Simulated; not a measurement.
A set of 12 reactions (isomerisation), with CCSD(T)/CBS values in kJ/mol:

```
                                    reaction      ΔE
    `[CH3][AlH][SiH3]` → `[AlH2][CH2][SiH3]`    -4.5
          `CC[Si](F)(F)Cl` → `FC[SiH](F)CCl`   404.5
   `O[SiH2][SiH2]CCl` → `C[Si](O)([SiH3])Cl`  -202.7
               `C1OC[SiH2]1` → `[SiH3]C1CO1`    16.3
`C1[O][SnH2][SiH2]1` → `O=[C]([SiH3])[SnH3]`    96.8
`O[SiH]1O[CH2][SnH2]1` → `O=C[SiH](O)[SnH3]`   124.5
   `BC([SiH3])[SiH2]Cl` → `CB[SiH2][SiH2]Cl`    43.6
                   `BOC(F)Cl` → `BC(O)(F)Cl`   154.2
                   `O=C1CCCO1` → `COC1C=CO1`   258.9
             `CCCC(C)C(C)C` → `CCCCC(C)(C)C`    -9.1
                       `FCCOCF` → `CCOC(F)F`   -56.4
      `C[O][GeH2][C]#N` → `[GeH3][CH]1N=CO1`   173.2
```

Gas-phase electronic energies from the program, PBE0-D4/def2-TZVP geometries. CCSD(T)/CBS is the MP2 limit (def2-TZVPP, def2-QZVPP) plus CCSD(T) − MP2 in def2-TZVPP, frozen cores. Functionals use def2-TZVPP. B3LYP here is the variant with VWN-RPA as its local correlation; programs differ in this. Elements past krypton have def2 core potentials. For Ge, Sn outer-core shells are correlated without core-valence functions, which leaves a few kJ/mol of doubt a bond. Scalar relativity is left out up to krypton. Each species was taken in one conformer, which may not be the lowest. Close contacts that the SMILES don't draw, and that count in the energies: O···B 1.81 Å in `BC(O)(F)Cl`.

(1) Give the mean, mean absolute and largest difference (level minus CCSD(T)/CBS, kJ/mol) for: r2SCAN-D4, B3LYP-D4, ωB97X-V, ωB97M-V, B2PLYP, PBE, r2SCAN, PBE0, B3LYP, SCS-MP2/def2-TZVPP, CCSD/def2-TZVPP, CCSD(T)/def2-TZVPP, MP2/def2-QZVPP, SCS-MP2/def2-QZVPP. (Estimate.)

The largest T1 diagnostic in the set is 0.016, for `O=[C]([SiH3])[SnH3]` (customary mark 0.02).

CCSD(T)/CBS is a level of theory with its own doubt, and the functionals carry their triple-zeta basis error, so these figures describe this set and don't rank the functionals.

Answers

(1) Computed: 
```csv
level,mean,mean absolute,largest
r2SCAN-D4,-5.2,7.7,-23.6
B3LYP-D4,-4.5,7.2,-21.9
ωB97X-V,-3.5,5.7,-17.7
ωB97M-V,-3.0,5.0,-10.4
B2PLYP,-1.8,5.2,-16.5
PBE,-10.0,14.0,-41.1
r2SCAN,-5.2,7.8,-23.2
PBE0,-5.0,8.9,-34.3
B3LYP,-4.8,8.5,-24.0
SCS-MP2/def2-TZVPP,1.0,6.9,22.2
CCSD/def2-TZVPP,-0.2,4.7,-14.3
CCSD(T)/def2-TZVPP,-1.6,3.8,-14.8
MP2/def2-QZVPP,3.2,7.2,14.7
SCS-MP2/def2-QZVPP,2.1,5.5,19.5
```

Wall times of runs on species here (8 to 26 atoms): PBE0-D4/def2-TZVPP single point (24 runs), 1.2 to 6 s each on 2 to 6 threads, plus one NVIDIA H100 GPU for 2 of the runs; wB97X-V/def2-TZVPP single point (24 runs), 2.9 to 18 s each on 2 to 6 threads, plus one NVIDIA H100 GPU for 2 of the runs; MP2/def2-QZVPP single point (24 runs), 6 to 52 s each on 2 to 6 threads, plus one NVIDIA H100 GPU for 2 of the runs; CCSD(T)/def2-TZVPP single point (24 runs), 18 s to 7.4 min each on 2 to 6 threads, plus one NVIDIA H100 GPU for 2 of the runs. They ran on various AMD EPYC, Arm Neoverse and Intel Xeon processors (where recorded). Some hosts and some GPUs were shared with other jobs. The program was a development build.
